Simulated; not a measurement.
## Reading a saddle point

A first-order saddle point of GaH$_{5}$O$_{2}$, closed shell, PBE0-D4/def2-TZVP, with one imaginary mode of 1133i cm⁻¹:

Ga1  (-0.630, 0.024, -0.980)
H2  (-0.070, -1.593, -0.351)
H3  (-0.065, 0.196, -2.417)
H4  (-2.006, 0.342, -0.343)
H5  (0.492, -0.933, 0.133)
O6  (0.872, 0.304, 0.325)
O7  (0.303, 0.751, 1.560)
H8  (1.103, 0.911, 2.074)
(Å)

Computed with an electronic-structure code (basis: def2-TZVPP and def2-QZVPP); correlated methods freeze the cores. Filled d shells of the heavier atoms are correlated. The def2 sets are not built for correlating such inner shells, so the correlated values are less sure here. Extrapolation: Hartree–Fock as exp(−7.88 √X), correlation as X^−2.97.

Question: Which contacts change along the imaginary mode, and what lies on either side? (A judgement: the text doesn't fix the answer.)

Answer: By the calculation: The step is H₂O₂ ([OH][OH]) + GaH₃ → GaH₃O₂ ([OH][O][GaH2]) + H₂, with the molecules in contact on both sides. Shortening one way: Ga1–O6, H2–H5; lengthening the same way: Ga1–H2, H5–O6.
| pair | one side (Å) | saddle (Å) | other side (Å) |
| --- | --- | --- | --- |
| Ga1–O6 | 2.21 | 2.01 | 1.81 |
| H2–H5 | 2.82 | 0.99 | 0.75 |
| Ga1–H2 | 1.58 | 1.82 | 2.68 |
| H5–O6 | 0.97 | 1.31 | 2.82 |

Question: Which side is lower, and how far does the saddle lie above each? (Judge from chemistry; the value comes from the calculation.)

Answer: Computed: The side with Ga1–O6, H2–H5 short is lower by 7.9 kJ/mol; the saddle lies 97.7 kJ/mol above it and 89.8 kJ/mol above the other (CCSD(T) at an estimated basis limit (MP2 extrapolated from triple and quadruple zeta, plus CCSD(T) − MP2 in triple zeta); electronic energies).

No T1 diagnostic of these runs exceeds 0.016.

Labels in which every atom is bracketed show which atoms are joined, not bond orders.

For scale, one of the runs: CCSD(T)/def2-TZVPP, 180 basis functions, launched by `dft run in.yaml --threads 4 --pin off --events-out ev --progress --plain --max-ram 9574MiB`. Time: 53 s of wall clock on 4 CPU threads of an Arm Neoverse V2; the host was shared. Peak host memory: 1.8 GiB.
